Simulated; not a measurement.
Cost and result for the atomization energy of `O[SiH](O)C[SiH](O)Cl` (14 atoms, 13 bonds).

```xyz
14

O     2.199   -0.282    0.654
Si    1.252    0.238   -0.573
O     0.595   -1.018   -1.441
C    -0.242    1.169    0.026
Si   -1.536    0.063    0.767
O    -2.032   -1.054   -0.306
Cl   -0.655   -0.845    2.424
H     1.742   -0.660    1.412
H     2.156    1.023   -1.443
H     1.202   -1.635   -1.853
H     0.074    1.922    0.754
H    -0.701    1.693   -0.821
H    -2.733    0.755    1.283
H    -1.320   -1.369   -0.882
```

The species carries charge 0 and has multiplicity 1. Geometry: relaxed with PBE0-D4/def2-TZVP. It is one conformer, not always the lowest. Program: an electronic-structure code. All runs use 2 threads of an AMD EPYC 7R13 on a shared host and a share of an NVIDIA H100 80 GB. Times are those of one run each, without the atoms' runs, and a repeat can differ threefold. Electronic energies, without spin–orbit coupling; frozen cores. CCSD(T)/CBS adds CCSD(T) − MP2 in def2-TZVPP to the MP2 limit, and its time is that of the two runs behind it. T1 = 0.011. B3LYP takes the VWN-RPA correlation (the form of Gaussian; ORCA's B3LYP/G).

CCSD(T)/CBS is a level of theory with its own doubt, some kJ/mol a heavy atom from the limit and from the frozen cores, so smaller differences don't rank the functionals.

```
                             level  functions  wall time
r2SCAN-D4/def2-TZVPP (with forces)        348      9.5 s
                PBE0-D4/def2-TZVPP        348      9.5 s
   PBE-D4/def2-TZVPP (with forces)        348       11 s
                 B2PLYP/def2-TZVPP        348       13 s
 B3LYP-D4/def2-TZVPP (with forces)        348       14 s
                ωB97X-V/def2-TZVPP        348       14 s
                    MP2/def2-QZVPP        648       15 s
  ωB97M-V/def2-TZVPP (with forces)        348       18 s
                CCSD(T)/def2-TZVPP        348       38 s
                 CCSD(T)/CBS(def2)          –       52 s
```

What atomization energy does each give, and how far from CCSD(T)/CBS? (Best estimate.)

Computed: 
```
                             level  atomization (kcal/mol)  difference from CCSD(T)/CBS  per bond
r2SCAN-D4/def2-TZVPP (with forces)                  1292.7                         -3.6      -0.3
                PBE0-D4/def2-TZVPP                  1278.8                        -17.5      -1.3
   PBE-D4/def2-TZVPP (with forces)                  1301.0                          4.7       0.4
                 B2PLYP/def2-TZVPP                  1271.0                        -25.3      -1.9
 B3LYP-D4/def2-TZVPP (with forces)                  1281.2                        -15.1      -1.2
                ωB97X-V/def2-TZVPP                  1293.6                         -2.7      -0.2
                    MP2/def2-QZVPP                  1312.1                         15.8       1.2
  ωB97M-V/def2-TZVPP (with forces)                  1295.5                         -0.8      -0.1
                CCSD(T)/def2-TZVPP                  1256.7                        -39.6      -3.0
                 CCSD(T)/CBS(def2)                  1296.3                          0.0       0.0
```

In def2-TZVPP, CCSD(T) changes the Hartree–Fock value by +322.5 kcal/mol (the triples alone add +19.6 kcal/mol) and MP2 changes it by +354.3 kcal/mol; breaking electron pairs costs correlation energy, which Hartree–Fock lacks. The D4 term adds +16.2 kcal/mol with B3LYP and +8.6 kcal/mol with PBE0; it sums over pairs of atoms, weighted by their polarisabilities, and B3LYP, whose exchange is more repulsive, gets the larger term. From PBE to PBE0 (25 % exact exchange), in def2-TZVPP and without D4, the atomization energy moves by −20.8 kcal/mol: exact exchange takes away binding that semilocal exchange gives to molecules.
